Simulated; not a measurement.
**Abstraction of Br: GeH2(CH3)Br + InH2 → GeH2(CH3) + InH2Br**

Species: GeH2(CH3)Br, singlet; InH2 `[InH2]`, doublet; GeH2(CH3), doublet; InH2Br `[Br][InH2]`, singlet. A radical takes Br: the energy is the difference in strength between the Ge–Br bond broken and the In–Br bond made.

Shapes, held fixed at every level: PBE0-D4/def2-TZVP. Programs: an electronic-structure code. The zero-point and thermal change to 298 K, harmonic and unscaled (PBE0-D4/def2-TZVP), is +0.6 kJ/mol.

| level | kind | ΔH(298 K) (kJ/mol) | less CCSD(T)/def2-TZVPP | core time (sum over the molecules) |
| --- | --- | --- | --- | --- |
| HF/def2-SVP | Hartree–Fock | -5.4 | -7.2 | – |
| PBE-D4/def2-TZVPP | GGA | +2.8 | +1.0 | 17 s |
| BHLYP-D4/def2-TZVPP | global hybrid | +1.2 | -0.6 | 23 s |
| wB97M-V/def2-TZVPP | range-separated hybrid | -1.4 | -3.2 | 79 s |
| wB97X-V/def2-TZVPP | range-separated hybrid | -0.7 | -2.5 | 59 s |
| B2PLYP/def2-TZVPP | double hybrid | +0.3 | -1.5 | 34 s |
| MP2/def2-TZVPP | perturbation theory | +1.0 | -0.8 | – |
| CCSD(T)/def2-TZVPP | coupled cluster or CI | +1.8 | 0.0 | 8 min |

The highest level, CCSD(T)/def2-TZVPP, gives ΔH(298 K) = +1.8 kJ/mol; the levels span -5.4 to +2.8. That is about zero within the method's error. They disagree on the sign: 5 of 8 are positive. The column of differences is taken from that level and isn't an error. No measured value is set beside it here. Open shells run unrestricted unless RO is named. For atoms past krypton def2 sets carry core potentials with scalar relativity. Relativity is left out for Br, Ge unless named. Correlated rows may include outer-core shells of Br, Ge, In, which these sets cover unevenly. Core time is wall time times threads, on shared x86 and Arm servers, and rough.

Timing: 32 timed runs behind this (inputs of 3 to 8 atoms) needed 0.5 to 85 s of wall time each (median 3.5 s), on 2 to 4 threads of Arm Neoverse V2 or Intel Xeon Platinum 8259CL (where recorded). Among them: PBE-D4/def2-TZVPP single point (4 runs), 0.9 to 1.9 s each; CCSD(T)/def2-SVP single point (4 runs), 0.5 to 4.4 s each; wB97M-V/def2-TZVPP single point (4 runs), 3.5 to 11 s each; CCSD(T)/def2-TZVPP single point (4 runs), 2.5 to 80 s each. This isn't a like-for-like benchmark. Some hosts were shared with other jobs. The program was a development build.
